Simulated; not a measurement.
The numbers below are computed, except where a source is named.
Numerical settings for the curium ion Cm+, [Rn] 5f7 7s2. Code: a radial shooting solver on a logarithmic mesh with Libxc functionals. Model: Dirac Kohn-Sham, PBE, spin-unpolarised, spherical densities, finite nucleus; open shells fill j = l - 1/2 first; Fermi nuclear charge, rms radius 5.8153 fm. The defaults (mesh step 0.008 in ln r, mesh end at 40 bohr or more with all orbitals vanishing there, Anderson mixing 0.5 over 9 steps, residual threshold near 1e-9 with the energy settled to 1e-9 hartree or 1e-11 of itself, here a cap of 82 iterations) give E = -31339.308 hartree and 7s1/2 at -10.474 eV in 16 iterations. Run on one thread of a shared host, so times are rough (Arm Neoverse N1): 0.28 s of CPU time, 0.28 s wall, 16 iterations on 2398 mesh points. Changes against that run (0 stands for a change within the tolerance of the run):

setting                    iterations  converged  E (mhartree)  e(7s1/2) (meV)  CPU (s)
mesh step in ln r 0.05             16        yes        +0.497         +0.0251     0.07
mesh step in ln r 0.2               4         no      diverged               -     0.01
mesh step in ln r 0.003            16        yes             0               0      0.7
mesh end (bohr) 8                  16        yes         +3.84            +143     0.26
mesh end (bohr) 20                 16        yes             0               0     0.27
residual threshold 0.001           10        yes             0          +0.371     0.21
residual threshold 1e-05           11        yes             0          +0.115     0.23
mixing 0.2                         19        yes             0               0     0.33
linear mixing, mixing 1            82         no     +1.57e+06       +8.78e+03      4.6
linear mixing, mixing 0.8          82         no     +2.65e+04       +2.14e+03      2.3
mixing history 2                   22        yes             0               0     0.33
iteration cap 5                     5         no         +7.91            +131     0.11

Settings that end as converged yet miss the energy by more than 1 mhartree: mesh end (bohr) 8 (+0.00384 hartree). A mesh that ends early acts as a hard wall.
